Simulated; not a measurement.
Q: Successive ionisation energies (eV) of one element, from differences of total energies of ions in their ground configurations, starting at charge 0: 10.875, 19.274, 28.374, 38.037, 53.906, 65.434, 92.039, 105.36, 155.01, 175.83, 197.22, 219.16, 241.61, 264.56, 294.23, 318.56, 343.33, 368.52, 475.80, 503.66, 531.82, 560.22. Calculated with a radial shooting solver on a logarithmic mesh with Libxc functionals: Dirac Kohn-Sham, relativistic LDA (MacDonald-Vosko exchange, VWN5 correlation), spin-unpolarised, spherical densities, finite nucleus; open shells fill j = l - 1/2 first; Fermi nuclear charge, rms radius 5.6915 fm. Which element is it?

A: Radon (Z = 86). The first species listed is Rn in [Rn], the last Rn21+ in [Kr] 4d10 4f14 5s2 5p3.

Cost: 23 timed runs behind this needed 0.15 to 0.2 s of wall time each (median 0.16 s), on one thread (processor not recorded).
